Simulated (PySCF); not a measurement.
H4F2Ga2, singlet, geometry from GFN2-xTB (such geometries of metal compounds can be far from the true shape); PBE0/STO-3G run with PySCF.

Input for PySCF:
```python
from pyscf import gto, scf, dft

mol = gto.Mole()
mol.atom = '''
    Ga    1.564462    0.013201    0.000685
    Ga   -1.564462   -0.013201   -0.000685
    F    -0.010477    1.241196    0.009028
    H     2.158458    0.007958    1.410900
    H     2.159519    0.028478   -1.409009
    F     0.010477   -1.241196   -0.009028
    H    -2.159519   -0.028478    1.409009
    H    -2.158458   -0.007958   -1.410900
'''
mol.basis = 'sto-3g'
mol.charge = 0
mol.spin = 0
mol.verbose = 4
mol.symmetry = True
mol.symmetry_subgroup = 'C2h'
mol.build()

mf = dft.RKS(mol)
mf.xc = 'pbe0'
mf.kernel()
mf.analyze()
```

Task: Predict the main parts of the log of this PySCF run.

Result: 
```
PySCF version 2.14.0

[INPUT] verbose = 4
[INPUT] num. atoms = 8
[INPUT] num. electrons = 84
[INPUT] charge = 0
[INPUT] spin (= nelec alpha-beta = 2S) = 0
[INPUT] symmetry True subgroup C2h
[INPUT] Mole.unit = angstrom
[INPUT] Symbol           X                Y                Z      unit          X                Y                Z       unit  Magmom
[...]
nuclear repulsion = 548.996322047048
point group symmetry = D2h, use subgroup C2h
symmetry origin: [ 0.00000000e+00 -6.19544099e-20  0.00000000e+00]
symmetry axis x: [-3.76457571e-04 -7.27660421e-03  9.99973454e-01]
symmetry axis y: [ 0.00844076 -0.99993793 -0.00727317]
symmetry axis z: [9.99964305e-01 8.43779944e-03 4.37854284e-04]
num. orbitals of irrep Ag = 15
num. orbitals of irrep Bg = 10
num. orbitals of irrep Au = 12
num. orbitals of irrep Bu = 13
number of shells = 26
number of NR pGTOs = 150
number of NR cGTOs = 50
basis = sto-3g
ecp = {}

******** <class 'pyscf.dft.rks_symm.SymAdaptedRKS'> ********
method = SymAdaptedRKS
initial guess = minao
damping factor = 0
level_shift factor = 0
DIIS = <class 'pyscf.scf.diis.CDIIS'>
diis_start_cycle = 1
diis_space = 8
diis_damp = 0
SCF conv_tol = 1e-09
SCF conv_tol_grad = None
SCF max_cycles = 50
direct_scf = True
direct_scf_tol = 1e-13
XC library pyscf.dft.libxc version 7.1.2
    S. Lehtola, C. Steigemann, M. J. T. Oliveira, and M. A. L. Marques,  SoftwareX 7, 1–5 (2018)
XC functionals = pbe0
    C. Adamo and V. Barone,  J. Chem. Phys. 110, 6158 (1999)
    M. Ernzerhof and G. E. Scuseria,  J. Chem. Phys. 110, 5029 (1999)
radial grids:
    Treutler-Ahlrichs [JCP 102, 346 (1995); DOI:10.1063/1.469408] (M4) radial grids

becke partition: Becke, JCP 88, 2547 (1988); DOI:10.1063/1.454033
pruning grids: <function nwchem_prune>
grids dens level: 3
symmetrized grids: True
atomic radii adjust function: <function treutler_atomic_radii_adjust>
small_rho_cutoff = 0
Freeze 0 electrons in irreps []
    84 free electrons in irreps Ag Bg Au Bu
Set gradient conv threshold to 3.16228e-05
Initial guess from minao.
tot grids = 109568
init E= -3998.51216585987
HOMO (Bu) = -0.707392561954047  LUMO (Bu) = -0.450394385664756  gap/eV = 6.99328
cycle= 1 E= -4002.81122112368  delta_E= -4.3  |g|= 0.695  |ddm|= 2.92
HOMO (Ag) = 0.311178866060261  LUMO (Ag) = 0.311271813380218  gap/eV = 0.00253

WARN: Ag HOMO 0.311178866060261 > system LUMO 0.311271813380218

WARN: Ag LUMO 0.311271813380218 < system HOMO 0.311178866060261

[...]
HOMO (Ag) = 0.0759613086205249  LUMO (Bu) = 0.107290117001481  gap/eV = 0.85250
cycle= 3 E= -4002.66890188619  delta_E=  -14  |g|= 1.14  |ddm|=  6.8
HOMO (Bu) = -0.00734706850355726  LUMO (Bu) = 0.0612324481515418  gap/eV = 1.86614
cycle= 4 E= -4003.0808713771  delta_E= -0.412  |g|= 0.349  |ddm|= 1.44
HOMO (Bu) = -0.0648481175482504  LUMO (Bu) = 0.0496618947288335  gap/eV = 3.11598
cycle= 5 E= -4003.12184006975  delta_E= -0.041  |g|= 0.068  |ddm|= 0.583
HOMO (Bu) = -0.0736518932601102  LUMO (Bu) = 0.0478912165488284  gap/eV = 3.30736
cycle= 6 E= -4003.12388979835  delta_E= -0.00205  |g|= 0.00279  |ddm|= 0.127
HOMO (Bu) = -0.0741168001211842  LUMO (Bu) = 0.0477572806980035  gap/eV = 3.31636
cycle= 7 E= -4003.12389639336  delta_E= -6.6e-06  |g|= 0.00134  |ddm|= 0.0126
HOMO (Bu) = -0.0739366483742022  LUMO (Bu) = 0.0478393340427693  gap/eV = 3.31369
cycle= 8 E= -4003.12389725259  delta_E= -8.59e-07  |g|= 0.000225  |ddm|= 0.0036
HOMO (Bu) = -0.073896074427706  LUMO (Bu) = 0.0478485183596  gap/eV = 3.31284
cycle= 9 E= -4003.1238972744  delta_E= -2.18e-08  |g|= 2.22e-05  |ddm|= 0.000597
HOMO (Bu) = -0.0738931486492355  LUMO (Bu) = 0.0478495287682153  gap/eV = 3.31279
cycle= 10 E= -4003.12389727489  delta_E= -4.96e-10  |g|= 1.31e-05  |ddm|= 0.000132
HOMO (Bu) = -0.0738842401343495  LUMO (Bu) = 0.0478515773210731  gap/eV = 3.31260
Extra cycle  E= -4003.12389727461  delta_E= 2.82e-10  |g|= 2.99e-05  |ddm|= 8.96e-05
converged SCF energy = -4003.12389727461
**** SCF Summaries ****
Total Energy =                       -4003.123897274609590
Nuclear Repulsion Energy =             548.996322047048011
One-electron Energy =                -6700.232303986226725
Two-electron Energy =                 2148.112084664568556
Two-electron Coulomb Energy =         2320.954635320430043
DFT Exchange-Correlation Energy =     -172.842550655861572
HOMO-LUMO gap [eV] =                     3.312600321239759
Wave-function symmetry = Ag
occupancy for each irrep:     Ag   Bg   Au   Bu
                              13    8   10   11
**** MO energy ****
[...]
 ** Mulliken pop on meta-lowdin orthogonal AOs  **
 ** Mulliken pop  **
 ** Mulliken atomic charges  **
charge of    0Ga =      0.15066
charge of    1Ga =      0.15066
charge of    2F =     -0.05132
charge of    3H =     -0.04967
charge of    4H =     -0.04967
charge of    5F =     -0.05132
charge of    6H =     -0.04967
charge of    7H =     -0.04967
Dipole moment(X, Y, Z, Debye): -0.00000,  0.00000,  0.00000
```
